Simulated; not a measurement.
The berkelium ion Bk+, 96 electrons, occupied as [Rn] 5f9 7s1 (the NIST ground configuration). Method: scalar-relativistic Kohn-Sham, r2SCAN, spin-polarised, spherical densities, finite nucleus; open shells are filled with parallel spins first (spin-orbit coupling, left out, can overturn this in heavy ions); meta-GGA in the generalised Kohn-Sham scheme; Fermi nuclear charge, rms radius 5.82 fm (estimated from 0.836 A^(1/3) + 0.57 fm); computed with a radial shooting solver on a logarithmic mesh with Libxc functionals.

Local quantities along the radius. ELF = 1/(1 + alpha^2) is the electron localisation function; alpha = (tau - tau_W)/tau_unif compares the Pauli kinetic energy density with that of the uniform gas (summed over spins); 4 pi r^2 rho is in e/bohr; s = |grad rho|/(2 (3 pi^2)^(1/3) rho^(4/3)) is the reduced gradient; -r V(r) is the screened charge that the Kohn-Sham potential of spin up presents (atomic units). tau is taken from the large components.

r (bohr)     ELF    alpha  4 pi r^2 rho       s  -r V(r)
0.0008348  1.000  0.01851         23.39   1.029    96.48
0.00115    1.000  0.02188         34.67  0.8863    96.25
0.001583   0.999  0.02705         50.11  0.7836    95.94
0.00218    0.999  0.03546         70.04  0.7154    95.52
0.003003   0.997  0.05016         93.54  0.6782    94.94
0.004135   0.994  0.07832         117.5  0.6702    94.17
0.005694   0.981   0.1384         136.2  0.6903    93.15
0.007842   0.927   0.2815         142.7  0.7315    91.81
0.0108     0.715   0.6315         135.3  0.7553    90.02
0.01487    0.396    1.234         124.8  0.6463    87.62
0.02048    0.368    1.310         133.7  0.3844    84.77
0.0282     0.623   0.7783         169.2  0.2830    81.21
0.03884    0.746   0.5839         193.9  0.3791    76.73
0.05349    0.537   0.9284         171.4  0.4761    71.24
0.07366    0.359    1.337         154.7  0.2869    64.75
0.1014     0.646   0.7398         185.4  0.2281    57.75
0.1397     0.609   0.8005         162.6  0.4245    49.71
0.1924     0.318    1.465         118.4  0.2666    41.05
0.2649     0.676   0.6931         139.2  0.2146    32.99
0.3648     0.582   0.8469         95.13  0.5032    25.10
0.5024     0.317    1.469         49.27  0.3615    18.26
0.6919     0.642   0.7461         43.90  0.3394    12.96
0.9529     0.471    1.059         26.60  0.5065    8.406
1.312      0.482    1.036         14.97  0.5196    5.344
1.807      0.513   0.9737         7.299  0.7896    3.422
2.489      0.229    1.835         2.242   1.313    2.295
3.427      0.170    2.207        0.6334   1.589    1.937
4.72       0.500    1.000        0.1963   2.488    1.617
6.5        0.496    1.008       0.02831   6.536    1.564
8.951      0.056    4.112      0.001104   25.50  -0.8476

On this mesh the ELF has minima near r = 0.017, 0.074, 0.19, 0.50, 1.1, 2.9 bohr, which separate the shells, and maxima near 0.039 (0.75), 0.12 (0.70), 0.31 (0.71), 0.69 (0.64), 1.5 (0.54), 5.5 (0.56).

The calculation behind this took 0.44 s of wall time on one thread (processor not recorded).
